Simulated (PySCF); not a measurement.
## Identify the compound

Molecular formula: C₅H₆ClNO₂. Simulated spectra:

1H NMR (600 MHz, computed): δ 5.25 (m, 1H), 5.08 (m, 1H), 4.88 (m, 1H), 4.29 (m, 1H), 4.06 (m, 1H), 4.00 (m, 1H).

13C{1H} NMR (computed): δ 118.5 (C), 92.4 (CH2), 72.2 (CH2), 70.6 (CH), 55.9 (CH).

- geometry from GFN2-xTB
- GIAO PBE0/pcSseg-1 shieldings
- program: PySCF 2.14.0 with density-fitted response routines
- non-relativistic Hamiltonian, single conformer, gas phase

Referencing at the same level of theory: 1H (σ = 31.72 ppm) and 13C (σ = 186.93 ppm) against TMS.

What is the structure?

Results:


1. Rings plus π bonds: 3 (1 ring in the answer).
2. 5 carbon signals for 5 carbons: no two carbons are equivalent.
3. Carbon types of the structure: 1 × C, 2 × CH, 2 × CH2, which accounts for all hydrogens.
4. δC 118.5: nitrile carbon; this is the usual window of a C≡N carbon, which has no attached hydrogen.
5. δC 92.4: sp3 carbon bearing two oxygens; 2 electronegative neighbours deshield it.
6. δC 72.2: sp3 CH2 bonded to O; deshielded by the electronegative neighbour.
7. δC 70.6: sp3 CH bonded to O, α to a nitrile; the inductive effect lowers its shielding.
8. δC 55.9: sp3 CH bonded to Cl; the inductive effect lowers its shielding.
9. δH 4.88: hydrogen on an sp3 CH bonded to O, α to a nitrile; its carbon carries O, which withdraws density.
10. δH 4.06: hydrogen on an sp3 CH bonded to Cl; its carbon carries Cl, an electronegative neighbour.

The compound is `InChI=1S/C5H6ClNO2/c6-4-2-8-3-9-5(4)1-7/h4-5H,2-3H2/t4-,5-/m0/s1`.

The shifts were computed for this structure.

Carbons that carry Cl, above all several Cl atoms, come out too deshielded, partly because spin–orbit coupling is missing. Shifts are as computed. Against solution values, carbons near 30 ppm lie about +3 ppm off and those near 130 ppm about +5 ppm; carbons on Cl a further +6 ppm. Of 1211 compounds with measured shifts, 218 miss one by over three times the rms of a fit or turn the order of signals round; such compounds aren't used in these exercises. No couplings were computed; multiplicities are counted from neighbouring protons, with m where these are inequivalent, close in shift, in a saturated or five-membered ring or joined by F or P, and br s for small geminal =CH2 splittings.

Cost: the PBE0/pcSseg-1 NMR shielding run behind this (15 atoms in its input) took 88 s on one thread of Intel Xeon at 2.5 GHz, with a peak memory of 0.85 GiB. The host was shared with other jobs, which can slow a run.
